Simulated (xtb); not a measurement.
xtb input:

```bash
xtb mol.xyz --gfn 2 --sp --chrg 1 --uhf 0
```
mol.xyz:
```
2

Sr    -0.00000000    -0.00000000    -0.76713990
Cl     0.00000000     0.00000000     1.71478330
```

Task: What final total energy does it print?

Result: -4.61967 Eh (GFN2-xTB).
